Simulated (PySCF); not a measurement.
## Unknown compound

An unknown has the formula C$_{2}$H$_{5}$F$_{3}$OSi. Its calculated NMR data are:

$^{1}$H NMR (400 MHz, computed): δ 4.78 (m, 2H), 3.93 (s, 3H).

$^{13}$C{$^{1}$H} NMR (computed): δ 136.9, 54.4.

No solvent, one computed conformer, one averaged value for each set of equivalent atoms, non-relativistic. PBE0/pcSseg-1 with gauge-including orbitals; GFN2-xTB structure; PySCF 2.14.

Scale: $^{1}$H (31.72 ppm), $^{13}$C (186.93 ppm) vs TMS (reference shieldings calculated alike).

**Question.** Choose the structure that fits.
A. F[SiH2]OCC(F)F
B. CO[SiH2]C(F)(F)F
C. C[Si@H](O)C(F)(F)F
D. FC(F)O[C@@H](F)[SiH3]

**Answer.** B. 

Rings plus π bonds: 0. 2 carbon signals for 2 carbons: no two carbons are equivalent. Carbon types of the structure: 1 × C, 1 × CH3, leaving 2 H on heteroatoms. δC 136.9: CF3 carbon; 3 electronegative neighbours deshield it. δC 54.4: methyl carbon bonded to O; the inductive effect lowers its shielding. δH 4.78: hydrogen on a silicon bonded to C, O. δH 3.93: hydrogen on a methyl carbon bonded to O; its carbon carries O, hence the downfield position.

The others: FC(F)O[C@@H](F)[SiH3] would give 3 signals for carbon-bound and other non-exchanging H, not 2; F[SiH2]OCC(F)F would give 3 signals for carbon-bound and other non-exchanging H, not 2; C[Si@H](O)C(F)(F)F has carbons computed at 138.4, -1.9.

Splittings by $^{19}$F in the carbon and heteronuclear signals aren't shown, as no couplings were computed. Shifts are as computed. Against solution values, carbons near 30 ppm lie about +3 ppm off and those near 130 ppm about +5 ppm. Of 1309 compounds with measured shifts, 239 miss one by over three times the rms of a fit or turn the order of signals round; such compounds aren't used in these exercises. No couplings were computed; multiplicities are counted from neighbouring protons, with m where these are inequivalent, close in shift, in a saturated or five-membered ring or joined by F or P, and br s for small geminal =CH2 splittings.

Timing: 4 timed runs behind this (PBE0/pcSseg-1 NMR shielding; inputs of 12 atoms) took 31 to 40 s of wall time each, on one thread of Arm Neoverse N1. The hosts were shared, so the times are rough.
